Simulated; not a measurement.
Nudged elastic band run: ClGaH2

input.yaml

```yaml
crystal:
  periodic: [false, false, false]
  atoms:
    - { symbol: Ga, position_ang: [0.428787, 0.0, 0.247584] }
    - { symbol: H, position_ang: [0.299072, 0.0, 1.796889] }
    - { symbol: H, position_ang: [1.705707, 0.0, -0.639345] }
    - { symbol: Cl, position_ang: [-1.435167, 0.0, -0.828628] }
basis:
  gaussian: { orbitals: def2-SVP }
hamiltonian:
  xc: cam_b3lyp
neb:
  order_check: false
  images: 5
  f_tol: 0.05
  max_iterations: 60
  final_atoms:
    - { symbol: Ga, position_ang: [-2.43518315, -1.079e-05, 0.97968572] }
    - { symbol: H, position_ang: [1.85065365, 4.13e-06, 0.03811406] }
    - { symbol: H, position_ang: [2.5800484, 4.13e-06, 0.26565631] }
    - { symbol: Cl, position_ang: [-0.99711991, 2.54e-06, -0.70695609] }
  initial_path:
    images:
      - { positions_ang: [[0.428787, 0.0, 0.247584], [0.299072, 0.0, 1.796889], [1.705707, 0.0, -0.639345], [-1.435167, 0.0, -0.828628]] }
      - { positions_ang: [[0.28585804, 0.0, 0.16505579], [0.60491361, 0.0, 1.62646015], [1.71100436, 0.0, -0.28926208], [-1.60337701, 0.0, -0.92575386]] }
      - { positions_ang: [[0.14292908, 0.0, 0.08252758], [0.91075523, 0.0, 1.45603131], [1.71630171, 0.0, 0.06082083], [-1.77158702, 0.0, -1.02287972]] }
      - { positions_ang: [[1.2e-07, 0.0, -6.4e-07], [1.21659684, 0.0, 1.28560246], [1.72159907, 0.0, 0.41090375], [-1.93979703, 0.0, -1.12000558]] }
      - { positions_ang: [[-0.81172764, -3.6e-06, 0.32656148], [1.42794911, 1.38e-06, 0.869773], [2.00774885, 1.38e-06, 0.36248794], [-1.62557132, 8.5e-07, -0.98232242]] }
      - { positions_ang: [[-1.6234554, -7.19e-06, 0.6531236], [1.63930138, 2.75e-06, 0.45394353], [2.29389862, 2.75e-06, 0.31407213], [-1.31134561, 1.69e-06, -0.84463926]] }
      - { positions_ang: [[-2.43518315, -1.079e-05, 0.97968572], [1.85065365, 4.13e-06, 0.03811406], [2.5800484, 4.13e-06, 0.26565631], [-0.99711991, 2.54e-06, -0.70695609]] }
```

Launched with:

```bash
$ dft run input.yaml --threads 1 --pin off --max-ram 2048MiB --backend cpu --events-out ev --progress --plain --runs-dir out
```

Output, in part (warnings, iteration lines, the closing report on the highest movable image, with atoms numbered from 0):

```
NEB end point (image 0): max|allowed force component| = 1.852e-2 eV/Å (the criterion of neb.relax_end_points is 1.000e-2)
NEB end point (image 6): max|allowed force component| = 9.206e-3 eV/Å (the criterion of neb.relax_end_points is 1.000e-2)
NEB iter   1: max|band force component| = 4.316e1 eV/Å  barrier→ = 9.3071 eV  barrier← = 9.1947 eV  Δτ_max = 0.1926 Å  (184 SCF iters)
NEB iter   2: max|band force component| = 1.058e1 eV/Å  barrier→ = 3.5325 eV  barrier← = 3.4202 eV  Δτ_max = 0.2000 Å  (158 SCF iters)
NEB iter   3: max|band force component| = 6.264e0 eV/Å  barrier→ = 4.0640 eV  barrier← = 3.9516 eV  Δτ_max = 0.1977 Å  (152 SCF iters)
NEB iter   4: max|band force component| = 2.475e0 eV/Å  barrier→ = 4.5683 eV  barrier← = 4.4560 eV  Δτ_max = 0.2000 Å  (167 SCF iters)
NEB iter   5: max|band force component| = 2.610e0 eV/Å  barrier→ = 3.5379 eV  barrier← = 3.4255 eV  Δτ_max = 0.1966 Å  (151 SCF iters)
NEB iter   6: max|band force component| = 3.053e0 eV/Å  barrier→ = 2.7953 eV  barrier← = 2.6830 eV  Δτ_max = 0.1982 Å  (151 SCF iters)
NEB iter   7: max|band force component| = 1.620e0 eV/Å  barrier→ = 2.3481 eV  barrier← = 2.2358 eV  Δτ_max = 0.1999 Å  (148 SCF iters)
NEB iter   8: max|band force component| = 8.961e-1 eV/Å  barrier→ = 1.9492 eV  barrier← = 1.8368 eV  Δτ_max = 0.2000 Å  (145 SCF iters)
NEB iter   9: max|band force component| = 1.574e0 eV/Å  barrier→ = 2.0535 eV  barrier← = 1.9412 eV  Δτ_max = 0.0995 Å  (144 SCF iters)
NEB iter  10: max|band force component| = 2.849e0 eV/Å  barrier→ = 2.3575 eV  barrier← = 2.2451 eV  CI = image 2  Δτ_max = 0.2000 Å  (144 SCF iters)
NEB iter  11: max|band force component| = 5.819e0 eV/Å  barrier→ = 3.8090 eV  barrier← = 3.6967 eV  CI = image 2  Δτ_max = 0.1005 Å  (147 SCF iters)
NEB iter  12: max|band force component| = 4.743e0 eV/Å  barrier→ = 3.7812 eV  barrier← = 3.6688 eV  CI = image 2  Δτ_max = 0.1450 Å  (144 SCF iters)
NEB iter  13: max|band force component| = 1.550e0 eV/Å  barrier→ = 3.4181 eV  barrier← = 3.3057 eV  CI = image 2  Δτ_max = 0.1681 Å  (148 SCF iters)
NEB iter  14: max|band force component| = 8.635e-1 eV/Å  barrier→ = 3.3118 eV  barrier← = 3.1995 eV  CI = image 2  Δτ_max = 0.0807 Å  (144 SCF iters)
NEB iter  15: max|band force component| = 2.909e-1 eV/Å  barrier→ = 3.2630 eV  barrier← = 3.1507 eV  CI = image 2  Δτ_max = 0.1484 Å  (146 SCF iters)
NEB iter  16: max|band force component| = 7.101e-2 eV/Å  barrier→ = 3.2617 eV  barrier← = 3.1494 eV  CI = image 2  Δτ_max = 0.2000 Å  (140 SCF iters)
NEB iter  17: max|band force component| = 8.757e-2 eV/Å  barrier→ = 3.2612 eV  barrier← = 3.1488 eV  CI = image 2  Δτ_max = 0.0998 Å  (136 SCF iters)
NEB iter  18: max|band force component| = 6.283e-2 eV/Å  barrier→ = 3.2611 eV  barrier← = 3.1487 eV  CI = image 2  Δτ_max = 0.1005 Å  (131 SCF iters)
NEB iter  19: max|band force component| = 6.673e-2 eV/Å  barrier→ = 3.2610 eV  barrier← = 3.1487 eV  CI = image 2  Δτ_max = 0.0996 Å  (127 SCF iters)
NEB iter  20: max|band force component| = 1.325e-1 eV/Å  barrier→ = 3.2610 eV  barrier← = 3.1487 eV  CI = image 2  Δτ_max = 0.0370 Å  (125 SCF iters)
NEB iter  21: max|band force component| = 8.024e-2 eV/Å  barrier→ = 3.2610 eV  barrier← = 3.1487 eV  CI = image 2  Δτ_max = 0.0084 Å  (121 SCF iters)
NEB iter  22: max|band force component| = 1.423e-2 eV/Å  barrier→ = 3.2610 eV  barrier← = 3.1487 eV  CI = image 2  Δτ_max = 0.0000 Å  (235 SCF iters)
Total energy: -64923.85769314 eV, -2385.9077632514 hartree
Atom 0 at    -0.226381    -0.000001     0.593542 Å, force     0.000074     0.000000     0.000052 eV/Å
Atom 1 at     1.136464     0.000001     1.282270 Å, force    -0.000047    -0.000000    -0.000011 eV/Å
Atom 2 at     1.481884    -0.000000    -0.117879 Å, force    -0.000005     0.000000    -0.000009 eV/Å
Atom 3 at    -1.393568     0.000000    -1.181433 Å, force    -0.000021    -0.000000    -0.000032 eV/Å
Dipole moment:     0.012603    -0.000000     0.274505 e Å
```

The run converged. Neighbouring images differ by up to 3.1 eV, so the band resolves the path poorly. A vibrational analysis at the climbing image gives one clearly imaginary mode, 1589i cm⁻¹: a first-order saddle point. The orbitals stay closed-shell, which can raise the energy where a bond breaks towards radicals; this wasn't checked here.

Final band (atoms are numbered from 1 in the order of the input):

```csv
image,path coordinate (Å),energy (kJ/mol),Ga1–H2 (Å),Ga1–H3 (Å),H2–H3 (Å)
0,0.00,0.0,1.55,1.55,2.81
1,0.74,91.8,1.52,1.56,2.17
2,1.47,314.6,1.53,1.85,1.44
3,2.56,19.4,2.61,2.78,0.77
4,3.66,11.7,4.06,3.59,0.76
5,4.75,12.0,3.43,3.79,0.76
6,5.85,10.8,4.39,5.07,0.76
```

Run time: 3.2 min on 1 thread of Arm Neoverse V2 (shared host), peak memory 0.13 GiB.
